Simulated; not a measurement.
Consider the redistribution: `Cl[SiH2]C1=CS1` + `N[SiH]1[SiH2]S1` → `N[SiH2]C1=CS1` + `Cl[SiH]1[SiH2]S1`.

Calculated with an electronic-structure code (gas phase, PBE0-D4/def2-TZVP geometries, no zero-point term in ΔE). CCSD(T)/CBS is the MP2 limit (def2-TZVPP, def2-QZVPP) plus CCSD(T) − MP2 in def2-TZVPP, frozen cores. Functionals use def2-TZVPP. B3LYP here is the variant with VWN-RPA as its local correlation; programs differ in this. Each species was taken in one conformer, which may not be the lowest.

```json
{"level": "PBE-D4", "ΔE (kcal/mol)": "0.4", "difference from CCSD(T)/CBS": "-0.2"}
{"level": "PBE0-D4", "ΔE (kcal/mol)": "0.6", "difference from CCSD(T)/CBS": "0.0"}
{"level": "B3LYP-D4", "ΔE (kcal/mol)": "0.5", "difference from CCSD(T)/CBS": "-0.1"}
{"level": "ωB97X-V", "ΔE (kcal/mol)": "0.7", "difference from CCSD(T)/CBS": "0.1"}
{"level": "ωB97M-V", "ΔE (kcal/mol)": "0.5", "difference from CCSD(T)/CBS": "-0.1"}
{"level": "PBE", "ΔE (kcal/mol)": "0.4", "difference from CCSD(T)/CBS": "-0.2"}
{"level": "PBE0", "ΔE (kcal/mol)": "0.5", "difference from CCSD(T)/CBS": "-0.1"}
{"level": "B3LYP", "ΔE (kcal/mol)": "0.4", "difference from CCSD(T)/CBS": "-0.2"}
{"level": "HF/def2-TZVPP", "ΔE (kcal/mol)": "0.8", "difference from CCSD(T)/CBS": "0.2"}
{"level": "MP2/def2-TZVPP", "ΔE (kcal/mol)": "0.6", "difference from CCSD(T)/CBS": "0.0"}
{"level": "CCSD/def2-TZVPP", "ΔE (kcal/mol)": "0.7", "difference from CCSD(T)/CBS": "0.1"}
{"level": "CCSD(T)/def2-TZVPP", "ΔE (kcal/mol)": "0.6", "difference from CCSD(T)/CBS": "0.0"}
{"level": "HF/def2-QZVPP", "ΔE (kcal/mol)": "0.8", "difference from CCSD(T)/CBS": "0.2"}
{"level": "SCS-MP2/def2-QZVPP", "ΔE (kcal/mol)": "0.6", "difference from CCSD(T)/CBS": "0.0"}
{"level": "HF/CBS(def2)", "ΔE (kcal/mol)": "0.8", "difference from CCSD(T)/CBS": "0.2"}
{"level": "CCSD/CBS(def2)", "ΔE (kcal/mol)": "0.6", "difference from CCSD(T)/CBS": "0.0"}
{"level": "CCSD(T)/CBS", "ΔE (kcal/mol)": "0.6", "difference from CCSD(T)/CBS": "0"}
```

Largest T1 diagnostic among the species: 0.013.

CCSD(T)/CBS has its own doubt, a few kJ/mol and more with outer-core shells, so smaller differences from it don't rank the levels.

Wall times of runs on species here (7 to 10 atoms): PBE-D4/def2-TZVPP single point (4 runs), 2.5 to 5.5 s each on 2 to 4 threads; B3LYP-D4/def2-TZVPP single point (4 runs), 4.9 to 12 s each on 2 to 4 threads; B97M-V/def2-TZVPP single point (3 runs), 11 to 21 s each on 2 threads; wB97M-V/def2-TZVPP single point (4 runs), 13 to 28 s each on 2 to 4 threads; PBE0-D4/def2-TZVP relaxation (4 runs), 34 to 69 s each on 2 to 4 threads; PBE0-D4/def2-TZVP vibrational analysis (3 runs), 2.4 to 3.8 min each on 2 threads. They ran on various Arm Neoverse processors. The hosts were shared, so the times are rough. The program was a development build.
